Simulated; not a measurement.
Species: Ba22+. Configuration: [Ar] 3d10 4s2 4p4 (the NIST ground configuration).

Method: scalar-relativistic Kohn-Sham, exchange-only B88, spin-polarised, spherical densities, point nucleus; open shells are filled with parallel spins first (spin-orbit coupling, left out, can overturn this in heavy ions); computed with a radial shooting solver on a logarithmic mesh with Libxc functionals.

Energy parts (hartree):
| part | energy |
|---|---|
| total | -7921.0243 |
| kinetic | 8376.3322 |
| electron-nucleus | -18359.9140 |
| Hartree | 2236.4502 |
| exchange | -173.8927 |

Orbitals (lengths in bohr, moments of r in powers of bohr; r(90%) holds 90 % of the orbital's charge):
[
 {"orbital": "1s up", "occ.": "1", "eigenvalue (hartree)": "-1393.169", "<r^2>": "0.0008883", "<1/r>": "60.70", "r(90%)": "0.0461", "<r^4>": "2.073e-06"},
 {"orbital": "1s down", "occ.": "1", "eigenvalue (hartree)": "-1393.130", "<r^2>": "0.0008883", "<1/r>": "60.71", "r(90%)": "0.0461", "<r^4>": "2.073e-06"},
 {"orbital": "2s up", "occ.": "1", "eigenvalue (hartree)": "-239.8741", "<r^2>": "0.01417", "<1/r>": "13.98", "r(90%)": "0.169", "<r^4>": "0.0003446"},
 {"orbital": "2s down", "occ.": "1", "eigenvalue (hartree)": "-239.8517", "<r^2>": "0.01417", "<1/r>": "13.98", "r(90%)": "0.169", "<r^4>": "0.0003445"},
 {"orbital": "2p up", "occ.": "3", "eigenvalue (hartree)": "-217.6010", "<r^2>": "0.01126", "<1/r>": "13.29", "r(90%)": "0.156", "<r^4>": "0.0002505"},
 {"orbital": "2p down", "occ.": "3", "eigenvalue (hartree)": "-217.5657", "<r^2>": "0.01126", "<1/r>": "13.29", "r(90%)": "0.156", "<r^4>": "0.0002505"},
 {"orbital": "3s up", "occ.": "1", "eigenvalue (hartree)": "-67.89196", "<r^2>": "0.09549", "<1/r>": "5.098", "r(90%)": "0.424", "<r^4>": "0.01373"},
 {"orbital": "3s down", "occ.": "1", "eigenvalue (hartree)": "-67.85133", "<r^2>": "0.09540", "<1/r>": "5.098", "r(90%)": "0.424", "<r^4>": "0.01369"},
 {"orbital": "3p up", "occ.": "3", "eigenvalue (hartree)": "-60.74406", "<r^2>": "0.09498", "<1/r>": "4.844", "r(90%)": "0.428", "<r^4>": "0.01416"},
 {"orbital": "3p down", "occ.": "3", "eigenvalue (hartree)": "-60.69814", "<r^2>": "0.09487", "<1/r>": "4.845", "r(90%)": "0.428", "<r^4>": "0.01411"},
 {"orbital": "3d up", "occ.": "5", "eigenvalue (hartree)": "-50.50537", "<r^2>": "0.08053", "<1/r>": "4.603", "r(90%)": "0.408", "<r^4>": "0.01153"},
 {"orbital": "3d down", "occ.": "5", "eigenvalue (hartree)": "-50.46104", "<r^2>": "0.08039", "<1/r>": "4.605", "r(90%)": "0.408", "<r^4>": "0.01147"},
 {"orbital": "4s up", "occ.": "1", "eigenvalue (hartree)": "-28.59596", "<r^2>": "0.4227", "<1/r>": "2.324", "r(90%)": "0.869", "<r^4>": "0.2490"},
 {"orbital": "4s down", "occ.": "1", "eigenvalue (hartree)": "-28.37324", "<r^2>": "0.4231", "<1/r>": "2.326", "r(90%)": "0.870", "<r^4>": "0.2499"},
 {"orbital": "4p up", "occ.": "3", "eigenvalue (hartree)": "-26.03042", "<r^2>": "0.4513", "<1/r>": "2.202", "r(90%)": "0.903", "<r^4>": "0.2877"},
 {"orbital": "4p down", "occ.": "1", "eigenvalue (hartree)": "-25.80969", "<r^2>": "0.4523", "<1/r>": "2.202", "r(90%)": "0.904", "<r^4>": "0.2895"}
]

The highest occupied level is 4p down at -702.32 eV. Spin moment in Bohr magnetons: 2.

Time and hardware: the calculation behind this took 0.19 s of wall time on one thread (processor not recorded).
